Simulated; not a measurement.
Reactions of `[SiH3]Cl`.

Gas-phase electronic energies from the program, PBE0-D4/def2-TZVP geometries. CBS: MP2 limit from def2 TZ/QZ plus the TZ coupled-cluster correction, frozen cores. Small cases extrapolate CCSD(T) itself. Functionals use def2-TZVPP. Open shells (•) are unrestricted, without spin–orbit coupling. Spin–orbit coupling would lower the free atoms: a little for Cl. def2 core potentials past Kr. Bonds to Ge, Sb are less sure, by a few kJ/mol each and by 10 to 20 or more in all where they break to atoms, as the def2 sets lack core-valence functions. Scalar relativity is left out up to krypton. Each species was taken in one conformer, which may not be the lowest.

| reaction | ωB97M-V (kJ/mol) | CCSD(T)/CBS(def2) (kJ/mol) |
| --- | --- | --- |
| `[SiH3]Cl` + `[CH3][SbH2]` → `[CH3][SbH][SiH3]` + HCl | 63 | 56 |
| `[SiH3]Cl` + `N[SiH2]CCF` → `N[SiH2][SiH2]Cl` + `CCF` | 3 | -2 |
| `[SiH3]Cl` + `C=[CH][AlH][F]` → `C=[CH][AlH][SiH2]Cl` + H–F | 196 | 188 |
| `[SiH3]Cl` + `F[Si](F)(Cl)O[SiH3]` → `F[Si](F)(Cl)O[SiH2]Cl` + SiH₄ | -18 | -16 |
| `[SiH3]Cl` → Cl• + `[SiH3]`• | 473 | 470 |
| `[SiH3]Cl` + `C=C[SiH2][S][GeH3]` → `[SiH3][SiH2][S][GeH3]` + `C=CCl` | 157 | 154 |
| `[SiH3]Cl` → H₂ + `[SiH]Cl` | 207 | 216 |
| `[SiH3]Cl` + `[NH2][AlH][SiH2]O` → `[NH2][AlH][SiH2][SiH2]Cl` + H₂O | 55 | 49 |
| `[SiH3]Cl` + `BC(=C)O[SiH2]F` → `F[SiH2]O[SiH2]Cl` + `BC=C` | -185 | -191 |
| `[SiH3]Cl` + `OB(S)Cl` → `[SiH3]OB(S)Cl` + HCl | 12 | 8 |

Largest T1 diagnostic: 0.015, for `[SiH3]`•.

Extrapolated directly: `[SiH3]Cl` → Cl• + `[SiH3]`•; `[SiH3]Cl` → H₂ + `[SiH]Cl`.

Wall times of runs on species here (2 to 13 atoms): PBE0-D4/def2-TZVPP single point (27 runs), 0.05 to 6 s each on 2 to 4 threads, plus one NVIDIA H100 GPU for 2 of the runs; PBE0-D4/def2-TZVP vibrational analysis (22 runs), 0.15 s to 3.3 min each on 2 to 4 threads, plus one NVIDIA H100 GPU for 2 of the runs. They ran on various AMD EPYC, Arm Neoverse and Intel Xeon processors (where recorded). Some hosts and some GPUs were shared, so the times are rough. The program was a development build.
